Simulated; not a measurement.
Task: The mean radii <r> (bohr) of the occupied orbitals of an atom or ion are listed with their occupations. All-electron calculation, Dirac Kohn-Sham, LDA (Slater exchange, VWN5 correlation), spin-unpolarised, spherical densities, point nucleus. Program: a radial shooting solver on a logarithmic mesh with Libxc functionals.

| orbital | occ. | <r> |
|---|---|---|
| 1s1/2 | 2 | 0.01409 |
| 2s1/2 | 2 | 0.05845 |
| 2p1/2 | 2 | 0.04747 |
| 2p3/2 | 4 | 0.05743 |
| 3s1/2 | 2 | 0.1521 |
| 3p1/2 | 2 | 0.1431 |
| 3p3/2 | 4 | 0.1611 |
| 3d3/2 | 4 | 0.1390 |
| 3d5/2 | 6 | 0.1444 |
| 4s1/2 | 2 | 0.3317 |
| 4p1/2 | 2 | 0.3304 |
| 4p3/2 | 4 | 0.3667 |
| 4d3/2 | 4 | 0.3645 |
| 4d5/2 | 6 | 0.3755 |
| 4f5/2 | 6 | 0.3677 |
| 4f7/2 | 8 | 0.3732 |
| 5s1/2 | 2 | 0.6979 |
| 5p1/2 | 2 | 0.7287 |
| 5p3/2 | 4 | 0.8090 |
| 5d3/2 | 4 | 0.9171 |
| 5d5/2 | 6 | 0.9464 |
| 6s1/2 | 2 | 1.551 |
| 6p1/2 | 2 | 1.739 |
| 6p3/2 | 4 | 1.968 |
| 6d3/2 | 1 | 2.815 |
| 5f5/2 | 1 | 1.641 |

Name the element and its charge. Open shells, if any, fill j = l - 1/2 first.

Result: Z = 90, thorium, charge +2: Th2+ in [Rn] 5f1 6d1. The 1s radius gives Z: for a bare nucleus <r> = (2 gamma + 1)/(2Z) with gamma = sqrt(1 - (Z/c)^2), 0.01393 bohr for Z = 90, and screening makes it slightly larger (0.01409 here). The occupations add up to 88, and the charge is Z minus that.

The run behind this needed 0.25 s of wall time on one thread (processor not recorded).
